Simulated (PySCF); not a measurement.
PySCF was given this input, for a molecule with one Si–H bond (Si1–H8) stretched to 2.4 times its length:
```python
from pyscf import gto, scf, mcscf, mrpt
import numpy

mol = gto.M(
    atom='''
Si   -2.44427868   -0.26499174    1.00414765
N    -3.10892372    0.06753257   -0.54278124
O    -0.84605184    0.10858331    0.93466717
Ge    0.57312251    0.03417900   -0.02310143
Cl    0.84783351   -1.91851327   -0.76524516
Cl    2.11650960    0.59919920    1.28240121
Cl    0.37065299    1.41373498   -1.61055316
H    -3.36420490    1.75840040    3.72398713
H    -2.58916340   -1.70080969    1.22439503
H    -2.77487005    0.86264268   -1.06646191
H    -4.09245680   -0.07031543   -0.70428589
''',
    basis='sto-3g',
    verbose=4,
)

mf = scf.RHF(mol)
mf.kernel()
mc = mcscf.CASCI(mf, 6, 6)
mc.fix_spin_(ss=0.0)
mc.kernel()
occ = numpy.linalg.eigvalsh(mc.fcisolver.make_rdm1(mc.ci, mc.ncas, mc.nelecas))[::-1]
ss = mc.fcisolver.spin_square(mc.ci, mc.ncas, mc.nelecas)[0]
print('natural occupations', occ.round(4), ' <S^2>', round(ss, 4))
e2 = mrpt.NEVPT(mc).kernel()
print('E(NEVPT2) = %.10f' % (mc.e_tot + e2))
```

### Question
What does this run give for the SCF-reference Mulliken (on the basis functions themselves) charges in atom order, total energy, number of basis functions?

### Answer

```yaml
SCF-reference Mulliken (on the basis functions themselves) charges in atom order: Si1 0.95, N2 -0.60, O3 -0.60, Ge4 1.20, Cl5 -0.33, Cl6 -0.32, Cl7 -0.33, H8 -0.18, H9 -0.14, H10 0.17, H11 0.18
total_energy: -3831.255345 Ha
number_of_basis_functions: 68
```

The total energy is the NEVPT2 one. The charges are those of the closed-shell RHF determinant, which describes the stretched bond poorly: the active space has two natural orbitals with occupations of 1.14 and 0.86, close to a singlet diradical.
